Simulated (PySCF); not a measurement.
Caution: the restricted solution is unstable towards spin-unrestricted or complex orbitals, so a lower solution exists.

Cartesian coordinates (Å):
```xyz
17

Fe    -0.4489    -0.1074    -0.2235
N      0.9118    -1.3530     0.4431
H      0.6395    -2.3473     0.3039
H      1.1157    -1.2882     1.4571
H      1.8408    -1.2813    -0.0105
N     -1.5658    -0.1741     1.4606
H     -1.0978    -0.0030     2.3701
H     -2.0428    -1.0856     1.6011
H     -2.3504     0.5060     1.4600
N      0.3275     1.6495     0.1739
H      0.5023     1.8420     1.1771
H     -0.2882     2.4313    -0.1292
H      1.2335     1.8501    -0.2876
N      0.2167    -0.1487    -2.1322
H      1.2226     0.0327    -2.3080
H     -0.2641     0.5338    -2.7496
H      0.0477    -1.0568    -2.6064
```
Charge +2, spin multiplicity 1.

Question: Estimate the HOMO–LUMO gap, charge on the central atom (Mulliken), charge on the central atom (meta-Löwdin), total energy, LUMO and HOMO that B3LYP-D3(BJ)/def2-TZVP // PBE-D3(BJ)/def2-SVP (PySCF) returns for this input.

Answer: 
HOMO–LUMO gap: 4.35 eV
charge on the central atom (Mulliken): 0.58 e
charge on the central atom (meta-Löwdin): 0.94 e
total energy: -1489.6013 Ha
LUMO: -10.97 eV
HOMO: -15.32 eV
